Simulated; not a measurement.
Reactions of `[CH3][Al]([Cl])[N]=C=O`.

Gas-phase electronic energies from the program, PBE0-D4/def2-TZVP geometries. CCSD(T)/CBS adds triple-zeta CCSD(T) − MP2 to the extrapolated MP2 energy (def2 sets, frozen cores). This one scheme is used for every species. DFT in def2-TZVPP. One conformer a species, not always the lowest.

```json
{"reaction": "`[CH3][Al]([Cl])[N]=C=O` + H–F → `[CH3][Al]([F])[N]=C=O` + HCl", "revPBE-D4 (kJ/mol)": "-17", "ωB97M-V (kJ/mol)": "-23", "HF/CBS(def2) (kJ/mol)": "-27", "LDA (SPW92) (kJ/mol)": "-22", "CCSD(T)/CBS(def2) (kJ/mol)": "-20"}
{"reaction": "`[CH3][Al]([Cl])[N]=C=O` + CH₄ → `[CH3][Al]([CH3])[N]=C=O` + HCl", "revPBE-D4 (kJ/mol)": "165", "ωB97M-V (kJ/mol)": "170", "HF/CBS(def2) (kJ/mol)": "186", "LDA (SPW92) (kJ/mol)": "159", "CCSD(T)/CBS(def2) (kJ/mol)": "171"}
{"reaction": "`[CH3][Al]([Cl])[N]=C=O` + `C/N=C(\\C)NC` → `CC1=[N+](C)[Al-]([CH3])([Cl])[N]1C` + `N=C=O`", "revPBE-D4 (kJ/mol)": "-56", "ωB97M-V (kJ/mol)": "-51", "HF/CBS(def2) (kJ/mol)": "-29", "LDA (SPW92) (kJ/mol)": "-59", "CCSD(T)/CBS(def2) (kJ/mol)": "-51"}
{"reaction": "`[CH3][Al]([Cl])[N]=C=O` + CH₃OH → `C[O][Al]([CH3])[Cl]` + `N=C=O`", "revPBE-D4 (kJ/mol)": "4", "ωB97M-V (kJ/mol)": "5", "HF/CBS(def2) (kJ/mol)": "18", "LDA (SPW92) (kJ/mol)": "-2", "CCSD(T)/CBS(def2) (kJ/mol)": "7"}
{"reaction": "`[CH3][Al]([Cl])[N]=C=O` + H₂ → `[CH3][AlH][Cl]` + `N=C=O`", "revPBE-D4 (kJ/mol)": "125", "ωB97M-V (kJ/mol)": "128", "HF/CBS(def2) (kJ/mol)": "127", "LDA (SPW92) (kJ/mol)": "118", "CCSD(T)/CBS(def2) (kJ/mol)": "132"}
{"reaction": "`[CH3][Al]([Cl])[N]=C=O` + CH₃SH → `C[S][Al]([CH3])[Cl]` + `N=C=O`", "revPBE-D4 (kJ/mol)": "22", "ωB97M-V (kJ/mol)": "35", "HF/CBS(def2) (kJ/mol)": "60", "LDA (SPW92) (kJ/mol)": "22", "CCSD(T)/CBS(def2) (kJ/mol)": "34"}
```

Largest T1 diagnostic: 0.018, for `N=C=O`.

Wall times of runs on species here (2 to 21 atoms): revPBE-D4/def2-TZVPP single point (15 runs), 0.1 to 7 s each on 2 to 4 threads, plus one NVIDIA H100 GPU for one of the runs; PBE0-D4/def2-TZVP vibrational analysis (14 runs), 0.15 s to 4.3 min each on 2 to 4 threads. They ran on various AMD EPYC, Arm Neoverse and Intel Xeon processors (where recorded). Some hosts and some GPUs were shared with other jobs. The program was a development build.
